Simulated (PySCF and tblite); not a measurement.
5 regioisomers of C₅H₅FO:

```tsv
isomer	SMILES
A	[CH3:1][c:2]1[cH:3][cH:4][o:5][c:6]1[F:7]
B	[CH3:1][c:2]1[o:3][cH:4][cH:5][c:6]1[F:7]
C	[CH3:1][c:2]1[cH:3][cH:4][c:5]([F:6])[o:7]1
D	[CH3:1][c:2]1[cH:3][c:4]([F:5])[cH:6][o:7]1
E	[CH3:1][c:2]1[cH:3][o:4][cH:5][c:6]1[F:7]
```

Computed spectrum of one of them (conformer average at 298.15 K; GFN2-xTB geometries, energies B97-D/pcSseg-1 (IEF-PCM, dichloromethane) (D3(BJ) added where defined), GIAO shieldings B97-D/pcSseg-1 (IEF-PCM, dichloromethane); references on GFN2-xTB geometries), in ppm: ¹H (against TMS): 7.42 (1H), 6.22 (1H), 2.45 (3H). ¹³C (against TMS): 161.8 (1C), 151.9 (1C), 125.1 (1C), 101.3 (1C), 17.7 (1C). Of the H, only those on carbon are given.

(1) Which isomer is it?

Shifts are unscaled: against experiment ¹³C can be off by 15 ppm or more and ¹H by 0.8 ppm.

## Answers

(1) D. Signals are matched in order of shift, without assignment. After a straight-line scaling (slope 0.85 to 1.15) of computed carbon shifts, the largest errors are A 11.8 ppm (at 151.9), B 14.6 ppm (at 125.1), C 11.3 ppm (at 161.8), D 0.8 ppm (at 101.3), E 15.3 ppm (at 101.3). Assigned: ¹H (against TMS): 7.42 (H6, 1H), 6.22 (H3, 1H), 2.45 (H1, 3H). ¹³C (against TMS): 161.8 (C4), 151.9 (C2), 125.1 (C6), 101.3 (C3), 17.7 (C1). For comparison, at another level (GFN2-xTB geometries, energies PBE0/def2-SVP (IEF-PCM, water) (D3(BJ) added where defined), GIAO shieldings KT3/pcSseg-1 (IEF-PCM, water)) the isomers give: A: ¹H (against TMS): 7.07 (H4, 1H), 6.57 (H3, 1H), 2.23 (H1, 3H). ¹³C (against TMS): 156.1 (C6), 126.2 (C4), 111.0 (C3), 92.6 (C2), 11.0 (C1). B: ¹H (against TMS): 7.35 (H4, 1H), 6.50 (H5, 1H), 2.49 (H1, 3H). ¹³C (against TMS): 151.2 (C6), 132.5 (C4), 132.3 (C2), 99.8 (C5), 13.2 (C1). C: ¹H (against TMS): 6.24 (H3, 1H), 5.57 (H4, 1H), 2.44 (H1, 3H). ¹³C (against TMS): 157.7 (C5), 138.2 (C2), 104.7 (C3), 81.4 (C4), 17.1 (C1). D: ¹H (against TMS): 7.51 (H6, 1H), 6.25 (H3, 1H), 2.46 (H1, 3H). ¹³C (against TMS): 155.5 (C4), 146.4 (C2), 120.6 (C6), 96.8 (C3), 17.5 (C1). E: ¹H (against TMS): 7.52 (H5, 1H), 7.28 (H3, 1H), 2.30 (H1, 3H). ¹³C (against TMS): 155.8 (C6), 133.0 (C3), 122.6 (C5), 111.4 (C2), 10.0 (C1).

Run time: the run behind this (12 atoms in its input) took 77 s (wall time) on one thread of Arm Neoverse V2, with a peak memory of 0.68 GiB. The host was shared with other jobs, which can slow a run.
